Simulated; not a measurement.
Reactions of `OC[Si](O)(O)O`.

Program: an electronic-structure code. Geometries: PBE0-D4/def2-TZVP. ΔE: electronic, gas phase. CCSD(T)/CBS adds triple-zeta CCSD(T) − MP2 to the extrapolated MP2 energy (def2 sets, frozen cores). This one scheme is used for every species. Triplets are unrestricted, without spin–orbit coupling. For Ga outer-core shells are correlated without core-valence functions, which leaves a few kJ/mol of doubt a bond. Scalar relativity is left out up to krypton. One conformer a species, not always the lowest. Close contacts that the SMILES don't draw, and that count in the energies: Ga···O 2.20 Å in `O[Si](O)(O)[O][GaH2]`.

Task: Order these by ΔE at CCSD(T)/CBS, lowest first. (Estimate.)
A. `OC[Si](O)(O)O` + `O[SiH2]F` → `OCO[SiH2]F` + `O[SiH](O)O`
B. `OC[Si](O)(O)O` + `[OH][GaH2]` → `O[Si](O)(O)[O][GaH2]` + CH₃OH
C. `OC[Si](O)(O)O` → `OC(O)(O)O[SiH3]`
D. `OC[Si](O)(O)O` → `[CH2]` (triplet) + `O[Si](O)(O)O`
E. `OC[Si](O)(O)O` + `NB(N)O` → `N[Si](O)(O)O` + `NB(O)CO`
F. `OC[Si](O)(O)O` + H₂ → `C[Si](O)(O)O` + H₂O

Result: B (-37.9 kcal/mol), F (-33.9 kcal/mol), E (-1.0 kcal/mol), A (+9.3 kcal/mol), D (+58.8 kcal/mol), C (+75.9 kcal/mol).

Largest T1 diagnostic: 0.015, for `[OH][GaH2]`.

Wall times of runs on species here: PBE0-D4/def2-TZVP vibrational analysis (13 runs), 0.15 s to 4.1 min each. They ran on 2 to 4 threads of various AMD EPYC and Arm Neoverse processors (where recorded), plus one NVIDIA H100 GPU for one of the runs. Some shared hosts and GPUs; development build.
